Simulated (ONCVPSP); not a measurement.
## What one change does to a pseudopotential (Np, ONCV)

- Element: Np
- Generator: ONCVPSP 4.0.1
- Type: optimised norm-conserving Vanderbilt (ONCV)
- Functional: PBEsol
- Relativity: fully relativistic
- Frozen core: [Xe] 4f14 5d10
- Valence charge: 15
- Reference configuration: 5f4 6s2 6p6 6d1 7s1 (charge +1)
- Partial waves: 6s+7s: rc 2.65 bohr, ncon 4, nbas 8, qcut 3.5 1/bohr, 2 projectors; 6p: rc 2.70 bohr, ncon 5, nbas 8, qcut 5.2 1/bohr, 2 projectors, debl 1.1 Ha; 6d: rc 3.20 bohr, ncon 4, nbas 8, qcut 4.6 1/bohr, 1 projector; 5f: rc 1.75 bohr, ncon 3, nbas 8, qcut 9.5 1/bohr, 1 projector
- Local potential: polynomial inside 1.30 bohr (lpopt 4, dvloc0 -1 Ha)
- Core correction: polynomial model core, fcfact 0.6

Open shells are filled in proportion to 2j + 1.

All-electron outer shells of the reference configuration (PBEsol, scalar-relativistic, ld1.x):

```tsv
shell	level (eV)	outermost node (bohr)	outermost maximum (bohr)
5d	-110.78	0.42	0.78
6s	-56.21	0.76	1.32
6p	-30.20	0.87	1.58
5f	-10.45	0.43	1.02
7s	-9.48	1.70	3.25
6d	-7.93	1.05	2.29
```

Change: s: qcut 3.8; p: qcut 5.7; d: qcut 5.1; f: qcut 10.4.

Cutoffs: the cutoffs (Ha) at which the residual kinetic energy of the hardest occupied pseudo-wave falls to 1 and 0.1 mHa per electron; they do not see the model core or the augmentation charge, which bear on the density cutoff. Errors are all-electron minus pseudo energies relative to the spin-unpolarised reference configuration.

Task: Predict the effect on cutoff, ghosts and configuration errors.

Result: The potential gets harder (36 Ha and 40 Ha → 39 Ha and 44 Ha); both files keep a bound ghost (s); the errors of the 4 common tests hardly move.

| quantity | base | changed |
| --- | --- | --- |
| cutoff, loose | 36 Ha | 39 Ha |
| cutoff, tight | 40 Ha | 44 Ha |
| loose cutoff by channel | s 4.7 Ha, p 9.5 Ha, d 5.5 Ha, f 36 Ha | s 5.3 Ha, p 11 Ha, d 5.6 Ha, f 39 Ha |
| bound ghosts | s | s |
| GHOST(+) flags under 300 eV | p3/2 at 61.8 eV, p1/2 at 85.6 eV | p3/2 at 64.6 eV, p1/2 at 88.7 eV |
| error for 5f4 6s2 6p6 6d1 7s2, meV [ΔE -6.87 eV] | -1.6 | -1.4 |
| error for 5f4 6s2 6p6 6d1 7s0, meV [ΔE 12.24 eV] | -2.3 | -2.0 |
| error for 5f4 6s2 6p6 6d0 7s0, meV [ΔE 30.53 eV] | -4.7 | -4.6 |
| error for 5f4 6s2 6p6 6d1.5 7s1.5, meV [ΔE -5.83 eV] | +0.2 | +0.2 |
| s: phases at 2.69 bohr within 0.05 rad from the reference energy up to (Ha; the scan ends near 5) | 3.1 | 3.1 |
| p3/2: phases at 2.74 bohr within 0.05 rad from the reference energy up to (Ha; the scan ends near 5) | 2.2 | 2.3 |
| p1/2: phases at 2.74 bohr within 0.05 rad from the reference energy up to (Ha; the scan ends near 5) | 2.7 | 2.9 |
| d5/2: phases at 3.24 bohr within 0.05 rad from the reference energy up to (Ha; the scan ends near 5) | 0.4 | 0.4 |
| d3/2: phases at 3.24 bohr within 0.05 rad from the reference energy up to (Ha; the scan ends near 5) | 0.4 | 0.4 |
| f7/2: phases at 1.77 bohr within 0.05 rad from the reference energy up to (Ha; the scan ends near 5) | 1.6 | 1.8 |
| f5/2: phases at 1.77 bohr within 0.05 rad from the reference energy up to (Ha; the scan ends near 5) | 1.5 | 1.7 |
| rms error of d²Exc/dni dnj with the model core, mHa | 2.48 | 2.45 |

 A true bound ghost makes a file unfit for plane-wave use even where its test errors are small: the radial tests pick states by their node count and pass the ghost by.

The phases are scanned on a grid, which can step over a narrow ghost, so a range of agreement may be shorter than given.

Two timed runs behind this took 10 s of wall time each, on one thread (processor not recorded).
